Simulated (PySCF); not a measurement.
**Substituent effects on chemical shifts**

Parent skeleton `[BH2-:1]1[O:2][CH:3]=[CH:4][CH:5]=[O+:6]1`; one hydrogen on atom 1 is replaced by X. Hydrogens on one atom are averaged.

- geometry: PBE0-D3(BJ)/def2-SVP
- σ from GIAO-PBE0/pcSseg-1
- code: PySCF 2.14.0 with density-fitted response routines
- a single conformation, fast rotation and ring inversion assumed for equivalent nuclei, isolated molecule, relativity neglected

References, each an isolated molecule treated in the same way: 11B vs BF3·OEt2; 17O against H2O; 13C and 1H vs TMS.

Parent (X = H): B1 4.4, O2 288.4, C3 186.2, C4 101.7, C5 186.2, O6 288.4, H(B1) 4.27, H(C3) 7.46, H(C4) 4.95 ppm. Effects are Δδ = δ(X) − δ(H), positive for deshielding.

(1) Give Δδ (ppm) for X = SCH3, N(SiH3)2, CH2OCH3, allyl.

(2) Which position responds most, and to which substituents?

Results:

(1) 
```tsv
X	SMILES	B1	O2	C3	C4	C5	O6	H(B1)	H(C3)	H(C4)
SCH3	CS[B@H-]1OC=CC=[O+]1	+3.3	+6.7	-0.6	+5.3	-0.6	+6.7	+0.24	+0.27	+0.59
N(SiH3)2	[SiH3]N([SiH3])[B@H-]1OC=CC=[O+]1	-4.1	+5.2	-4.1	+4.7	-4.1	+5.2	-0.13	+0.47	+0.67
CH2OCH3	COC[B@@H-]1OC=CC=[O+]1	-0.2	-8.6	+0.8	+4.3	+0.7	-10.1	-0.31	+0.20	+0.26
allyl	C=CC[B@H-]1OC=CC=[O+]1	+1.9	-5.5	+0.1	+3.6	+1.4	+3.0	-0.10	+0.07	+0.09
```

(2) O6: from -10.1 ppm with CH2OCH3 to +6.7 ppm with SCH3.

Unscaled 17O shifts of doubly bonded oxygen tend to come out too high, by tens of ppm or more. Experimental scales use liquid or dissolved standards, which lie at an offset from isolated H2O (liquid H2O: subtract about 36 ppm).

Time and hardware: 5 timed runs behind this (PBE0/pcSseg-1 NMR shielding; inputs of 11 to 19 atoms) needed 8.9 s to 2 min of wall time each (median 92 s), on one thread of Intel Xeon at 2.5 GHz (where recorded). Some hosts were shared with other jobs, which can slow a run.
